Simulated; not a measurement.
The numbers below are computed, except where a source is named.
Species: No39+. Configuration: [Kr] 4d10 4f14 5s2 5p1. Level of theory: non-relativistic Kohn-Sham, TPSS, spin-polarised, spherical densities, point nucleus; open shells are filled with parallel spins first (spin-orbit coupling, left out, can overturn this in heavy ions); meta-GGA in the generalised Kohn-Sham scheme; relativity is left out, which matters for an element this heavy (a radial shooting solver on a logarithmic mesh with Libxc functionals).

Unscreened Slater integrals over Kohn-Sham orbitals (hartree). They are taken over the spin-up orbitals.

F0(5p,5p): 1.5479
F2(5p,5p): 0.83106
F0(5p,5s): 1.5567
G1(5p,5s): 1.0745
F0(5p,4f): 1.9058
F2(5p,4f): 0.61009
G2(5p,4f): 0.16825
G4(5p,4f): 0.16390
F0(5p,4d): 1.8807
F2(5p,4d): 0.64391
G1(5p,4d): 0.17976
G3(5p,4d): 0.18365
F0(5s,5s): 1.5659
F0(5s,4f): 1.9201
G3(5s,4f): 0.16812
F0(5s,4d): 1.8946
G2(5s,4d): 0.18696
F0(4f,4f): 3.2236
F2(4f,4f): 1.7072
F4(4f,4f): 1.1138
F6(4f,4f): 0.81479
F0(4f,4d): 3.0554
F2(4f,4d): 1.5198
F4(4f,4d): 0.98401
G1(4f,4d): 1.5631
G3(4f,4d): 1.0736
G5(4f,4d): 0.78713
F0(4d,4d): 2.9589
F2(4d,4d): 1.5175
F4(4d,4d): 1.0306

Derived for the open shells (J is the average intra-shell exchange parameter used in DFT+U). 5p: J = F2/5 = 0.1662 hartree.

Cost: the run behind this took 0.27 s (wall time) on one thread (processor not recorded).
